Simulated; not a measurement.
The numbers below are computed, except where a source is named.
Mc, 115 electrons, occupied as [Rn] 5f14 6d10 7s2 7p3 (a chosen configuration; the ground configuration is not known). Code: a radial shooting solver on a logarithmic mesh with Libxc functionals. Model: Dirac Kohn-Sham, PBE, spin-unpolarised, spherical densities, finite nucleus; open shells fill j = l - 1/2 first; Fermi nuclear charge, rms radius 6.1 fm (estimated from 0.836 A^(1/3) + 0.57 fm). Some entries of the table are withheld. Estimate them.

orbital,occ.,eigenvalue (hartree),<r^2> (bohr^2),<r> (bohr)
1s1/2,2,-7566.349,0.0001280,0.009320
2s1/2,2,-1558.068,0.001805,0.03817
2p1/2,2,-1523.446,0.001141,0.02928
2p3/2,4,-1058.626,0.002288,0.04324
3s1/2,2,-420.1740,0.01203,0.1017
3p1/2,2,-402.1257,0.01041,0.09357
3p3/2,4,-289.2159,0.01638,0.1185
3d3/2,4,-259.8921,0.01195,0.1008
3d5/2,6,-241.3028,0.01344,0.1074
4s1/2,2,-121.7090,0.05408,0.2183
4p1/2,2,-112.6119,0.05209,0.2133
4p3/2,4,-80.15779,0.07592,0.2583
4d3/2,4,(1),(2),0.2494
4d5/2,6,(3),(4),0.2611
4f5/2,6,-41.93362,0.06643,0.2401
4f7/2,8,-40.42664,0.06932,0.2455
5s1/2,2,-32.47586,0.2072,0.4301
5p1/2,2,-28.31265,0.2133,0.4353
5p3/2,4,-18.84418,0.3062,0.5223
5d3/2,4,-12.72809,0.3412,0.5489
5d5/2,6,-11.41433,0.3729,0.5740
6s1/2,2,-6.33317,0.8333,0.8651
6p1/2,2,-4.76597,0.9353,0.9148
5f5/2,6,-4.13611,0.4892,0.6502
5f7/2,8,-3.84451,0.5124,0.6654
6p3/2,4,-2.65655,1.447,1.137
6d3/2,4,(5),2.323,1.425
6d5/2,6,(6),2.691,1.531
7s1/2,2,-0.61358,4.909,2.088
7p1/2,2,-0.27046,7.531,2.560
7p3/2,1,-0.09420,17.39,3.847

Answer. 
(1) 4d3/2 eigenvalue (hartree): -65.80519
(2) 4d3/2 <r^2> (bohr^2): 0.07169
(3) 4d5/2 eigenvalue (hartree): -60.72788
(4) 4d5/2 <r^2> (bohr^2): 0.07834
(5) 6d3/2 eigenvalue (hartree): -0.82739
(6) 6d5/2 eigenvalue (hartree): -0.64796

Time and hardware: the calculation behind this took 0.31 s on one thread of Intel Xeon Platinum 8259CL. The host was shared with other jobs, which can slow a run.
